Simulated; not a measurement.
Input:

Input:
```yaml
crystal:
  periodic: [false, false, false]
  atoms:
    - {symbol: Ga, position_ang: [-0.00000000, -0.00000000, -1.27263610]}
    - {symbol: Br, position_ang: [0.00000000, 0.00000000, 1.12719198]}
basis:
  gaussian:
    orbitals: def2-TZVPD
hamiltonian:
  xc: {name: wB97X-V}
total_charge: -1
magnetization: {spin_polarized: true, initial_magnetization: 1}
```

Which total energy does the run end on?

-4498.66124 Eh (wB97X-V/def2-TZVPD). The basis has 111 functions.

This state (charge -1, doublet) is run at the relaxed geometry of the species with charge 0 and multiplicity 1.
